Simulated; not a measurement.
All-electron atom: the lanthanum ion La3+ in [Kr] 4d10 5s2 5p5 4f1 (not the ground configuration).

Calculated with a radial shooting solver on a logarithmic mesh with Libxc functionals: scalar-relativistic Kohn-Sham, PBEsol, spin-polarised, spherical densities, finite nucleus; open shells are filled with parallel spins first (spin-orbit coupling, left out, can overturn this in heavy ions); Fermi nuclear charge, rms radius 4.855 fm.

Energy parts (Ry):
total: -16975.3224
kinetic: 17953.1113
electron-nucleus: -41012.2185
Hartree: 6482.6228
exchange-correlation: -398.8380

Orbitals (lengths in bohr, moments of r in powers of bohr; <r^-3> diverges for s and p1/2):
| orbital | occ. | eigenvalue (Ry) | <1/r> | <r^-3> |
|---|---|---|---|---|
| 1s up | 1 | -2848.085 | 61.99 | - |
| 1s down | 1 | -2848.081 | 61.99 | - |
| 2s up | 1 | -454.5820 | 14.27 | - |
| 2s down | 1 | -454.5795 | 14.27 | - |
| 2p up | 3 | -407.6667 | 13.55 | 7484 |
| 2p down | 3 | -407.6629 | 13.55 | 7484 |
| 3s up | 1 | -98.22442 | 5.168 | - |
| 3s down | 1 | -98.20515 | 5.169 | - |
| 3p up | 3 | -83.23988 | 4.899 | 1485 |
| 3p down | 3 | -83.22018 | 4.900 | 1485 |
| 3d up | 5 | -61.69119 | 4.647 | 203.9 |
| 3d down | 5 | -61.67500 | 4.648 | 204.0 |
| 4s up | 1 | -20.91485 | 2.146 | - |
| 4s down | 1 | -20.85937 | 2.146 | - |
| 4p up | 3 | -16.05439 | 1.977 | 315.0 |
| 4p down | 3 | -15.99744 | 1.978 | 315.2 |
| 4d up | 5 | -9.02767 | 1.712 | 35.05 |
| 4d down | 5 | -8.96609 | 1.714 | 35.12 |
| 5s up | 1 | -4.46216 | 0.8477 | - |
| 5s down | 1 | -4.36349 | 0.8466 | - |
| 5p up | 3 | -3.24386 | 0.7330 | 47.47 |
| 5p down | 2 | -3.15067 | 0.7292 | 46.90 |
| 4f up | 1 | -1.80561 | 1.111 | 3.417 |
| 4f down | 0 | -1.72830 | 1.114 | 3.446 |

The highest occupied level is 4f up at -24.567 eV. Spin moment in Bohr magnetons: 2. The density falls to 0.001 e/bohr^3 at r = 3.52 bohr. The spin density at the nucleus is -1.1461 e/bohr^3 (1s -0.3081, 2s 0.0295, 3s -0.9741, 4s -0.1874, 5s 0.2941). Summed over all electrons, <r^2> = 37.99 bohr^2, which gives a Langevin (diamagnetic) susceptibility term of -30.1 x 10^-6 cm^3/mol. The electron density at the nucleus is 3.642e+05 e/bohr^3 (large components only).

Time and hardware: the run behind this needed 0.3 s (wall time) on one thread (processor not recorded).
